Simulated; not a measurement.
A set of 12 reactions (carbene extrusion), with CCSD(T)/CBS values in kJ/mol:

```
                                                  reaction     ΔE
          `NB([SeH])CO` → `[CH2]` (triplet) + `NB(O)[SeH]`  283.1
    `C[NH2+][InH3-]` → `[CH2]` (triplet) + `[NH3+][InH3-]`  405.4
`C=C[Si](N)(Cl)OC` → `[CH2]` (triplet) + `C=C[Si](N)(O)Cl`  382.1
 `[CH3][SbH][CH2]O` → `[CH2]` (triplet) + `[CH3][SbH][OH]`  340.7
         `C[Si](O)(O)O` → `[CH2]` (triplet) + `O[SiH](O)O`  486.2
                `BC(=C)CC` → `BC(=C)C` + `[CH2]` (triplet)  436.1
              `BC(C)(C)Cl` → `BC(C)Cl` + `[CH2]` (triplet)  451.4
                    `CNC(C)C` → `[CH2]` (triplet) + `CCNC`  442.8
                      `CBCBO` → `[CH2]` (triplet) + `BCBO`  486.9
                `CC(=N)CCl` → `[CH2]` (triplet) + `N=CCCl`  457.6
     `C[CH](F)[AlH2]` → `F[CH2][AlH2]` + `[CH2]` (triplet)  442.2
                `C[SiH2]C` → `C[SiH3]` + `[CH2]` (triplet)  477.3
```

Isolated molecules relaxed with PBE0-D4/def2-TZVP; ΔE leaves out vibrations. CCSD(T)/CBS adds triple-zeta CCSD(T) − MP2 to the extrapolated MP2 energy (def2 sets, frozen cores). This one scheme is used for every species. Functionals use def2-TZVPP. B3LYP here is the variant with VWN-RPA as its local correlation; programs differ in this. Triplets are unrestricted, without spin–orbit coupling. def2 core potentials past Kr. For In, Sb, Se outer-core shells are correlated without core-valence functions, which leaves a few kJ/mol of doubt a bond. Scalar relativity is left out up to krypton. One conformer a species, not always the lowest. Close contacts that the SMILES don't draw, and that count in the energies: Cl···B 2.09 Å in `BC(C)(C)Cl`; Cl···B 2.13 Å in `BC(C)Cl`.

**Question.** Give the mean, mean absolute and largest difference (level minus CCSD(T)/CBS, kJ/mol) for: r2SCAN-D4, PBE0-D4, ωB97M-V, PBE, PBE0, B3LYP, HF/def2-TZVPP, MP2/def2-TZVPP, CCSD/def2-TZVPP, CCSD(T)/def2-TZVPP, HF/def2-QZVPP, SCS-MP2/def2-QZVPP, MP2/CBS(def2), CCSD/CBS(def2). (Best estimate.)

**Answer.** Computed: 
```tsv
level	mean	mean absolute	largest
r2SCAN-D4	-21.9	21.9	-26.0
PBE0-D4	-1.7	2.7	-5.4
ωB97M-V	2.8	2.9	5.2
PBE	0.2	3.2	8.2
PBE0	-7.9	7.9	-12.8
B3LYP	-18.2	18.2	-24.6
HF/def2-TZVPP	-150.1	150.1	-156.5
MP2/def2-TZVPP	1.1	2.2	3.9
CCSD/def2-TZVPP	-22.6	22.6	-24.2
CCSD(T)/def2-TZVPP	-11.0	11.0	-12.9
HF/def2-QZVPP	-150.3	150.3	-157.2
SCS-MP2/def2-QZVPP	8.6	8.6	10.6
MP2/CBS(def2)	12.1	12.1	15.0
CCSD/CBS(def2)	-11.7	11.7	-13.1
```

The largest T1 diagnostic in the set is 0.013, for `[CH3][SbH][OH]` (customary mark 0.02).

CCSD(T)/CBS is a level of theory with its own doubt, and the functionals carry their triple-zeta basis error, so these figures describe this set and don't rank the functionals.

Wall-clock times of runs on species here (3 to 16 atoms): PBE0-D4/def2-TZVPP single point (25 runs), 0.5 to 7 s each on 2 to 4 threads, plus one NVIDIA H100 GPU for 2 of the runs; B97M-V/def2-TZVPP single point (17 runs), 1.1 to 21 s each on 2 to 4 threads; CCSD(T)/def2-QZVPP single point (2 runs), 5.5 to 12 s each on 2 threads, plus one NVIDIA H100 GPU for one of the runs; MP2/def2-QZVPP single point (22 runs), 4.1 to 42 s each on 2 to 4 threads, plus one NVIDIA H100 GPU for 2 of the runs; PBE0-D4/def2-TZVP relaxation (25 runs), 2.4 to 64 s each on 2 to 4 threads, plus one NVIDIA H100 GPU for 2 of the runs; PBE0-D4/def2-TZVP vibrational analysis (17 runs), 1.9 s to 4.3 min each on 2 to 4 threads. They ran on various AMD EPYC, Arm Neoverse and Intel Xeon processors (where recorded). Some hosts and some GPUs were shared with other jobs. The program was a development build.
